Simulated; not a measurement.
A set of 12 reactions (ligand exchange), with CCSD(T)/CBS values in kJ/mol:

```csv
reaction,ΔE
`C[SiH](N)[SiH2]O` + H₂Te → `C[SiH](N)[TeH]` + `O[SiH3]`,-83.5
`[NH2][Al]([NH2])[OH]` + H₂S → `[NH2][Al]([OH])[SH]` + NH₃,-29.0
`OCC[SiH2]Cl` + H₂S → `S[SiH2]Cl` + `CCO`,-60.4
`C[SiH2][Al]([F])[Cl]` + H–F → `C[SiH2][Al]([F])[F]` + HCl,-20.5
`[OH][GeH]1[CH2][O]1` + `C=N` → `C=[N][GeH]1[CH2][O]1` + H₂O,13.2
`[NH2][AlH][SiH](F)[SiH3]` + NH₃ → `[NH2][AlH][NH2]` + `F[SiH2][SiH3]`,-84.9
`[OH][InH][OH]` + NH₃ → `[NH2][InH][OH]` + H₂O,20.0
`CB(F)[SiH2]F` + `[SiH3]S` → `F[SiH2]S[SiH3]` + `CBF`,-104.0
`[SiH3]N[SiH](Cl)Cl` + `[OH][Ge][F]` → `[F][Ge][O][SiH3]` + `N[SiH](Cl)Cl`,-42.0
`[CH3][Al]([F])[C]#N` + H–F → `N#[C][Al]([F])[F]` + CH₄,-170.7
`[CH3][Al-]1([CH3])[O]C=CC=[O+]1` + HCl → `[CH3][Al]([CH3])[Cl]` + `O=C/C=C\O`,81.7
`CC(=O)O[SiH2]F` + `BN[SiH3]` → `BN([SiH3])[SiH2]F` + `CC(=O)O`,37.7
```

Isolated molecules relaxed with PBE0-D4/def2-TZVP; ΔE leaves out vibrations. CBS: MP2 limit from def2 TZ/QZ plus the TZ coupled-cluster correction, frozen cores. This one scheme is used for every species. Functionals use def2-TZVPP. B3LYP here is the variant with VWN-RPA as its local correlation; programs differ in this. def2 core potentials past Kr. For Ge, In, Te outer-core shells are correlated without core-valence functions, which leaves a few kJ/mol of doubt a bond. Scalar relativity is left out up to krypton. One conformer a species, not always the lowest.

Task: Give the mean, mean absolute and largest difference (level minus CCSD(T)/CBS, kJ/mol) for: r2SCAN-D4, PBE0-D4, B3LYP-D4, B2PLYP, PBE, PBE0, HF/def2-TZVPP, MP2/def2-TZVPP, SCS-MP2/def2-TZVPP, HF/def2-QZVPP, MP2/def2-QZVPP, HF/CBS(def2), MP2/CBS(def2), CCSD/CBS(def2). (An estimate is asked.)

Result: the program gave:
| level | mean | mean absolute | largest |
| --- | --- | --- | --- |
| r2SCAN-D4 | 1.2 | 3.5 | 9.5 |
| PBE0-D4 | 3.0 | 5.9 | 16.2 |
| B3LYP-D4 | 1.6 | 3.4 | 9.0 |
| B2PLYP | -0.5 | 4.4 | -7.6 |
| PBE | 3.1 | 9.1 | -23.2 |
| PBE0 | 2.3 | 6.3 | 13.3 |
| HF/def2-TZVPP | -1.7 | 9.1 | -17.8 |
| MP2/def2-TZVPP | -2.6 | 2.7 | -8.5 |
| SCS-MP2/def2-TZVPP | -1.7 | 3.7 | -10.3 |
| HF/def2-QZVPP | -2.1 | 10.1 | -19.7 |
| MP2/def2-QZVPP | -3.6 | 3.8 | -11.8 |
| HF/CBS(def2) | -2.1 | 10.2 | -19.9 |
| MP2/CBS(def2) | -4.2 | 4.7 | -14.7 |
| CCSD/CBS(def2) | -0.1 | 1.6 | -3.3 |

The largest T1 diagnostic in the set is 0.018, for `O=C/C=C\O` (customary mark 0.02).

CCSD(T)/CBS is a level of theory with its own doubt, and the functionals carry their triple-zeta basis error, so these figures describe this set and don't rank the functionals.

Wall times of runs on species here (2 to 17 atoms): PBE0-D4/def2-TZVPP single point (42 runs), 0.15 to 7.5 s each on 2 to 4 threads, plus one NVIDIA H100 GPU for one of the runs; r2SCAN-D4/def2-TZVPP single point (42 runs), 0.45 to 12 s each on 2 to 4 threads, plus one NVIDIA H100 GPU for one of the runs; CCSD(T)/def2-TZVPP single point (42 runs), 0.25 s to 7.8 min each on 2 to 4 threads, plus one NVIDIA H100 GPU for 5 of the runs; PBE0-D4/def2-TZVP vibrational analysis (34 runs), 0.8 s to 8.5 min each on 2 to 4 threads. They ran on various AMD EPYC, Arm Neoverse and Intel Xeon processors (where recorded). Some hosts and some GPUs were shared with other jobs. The program was a development build.
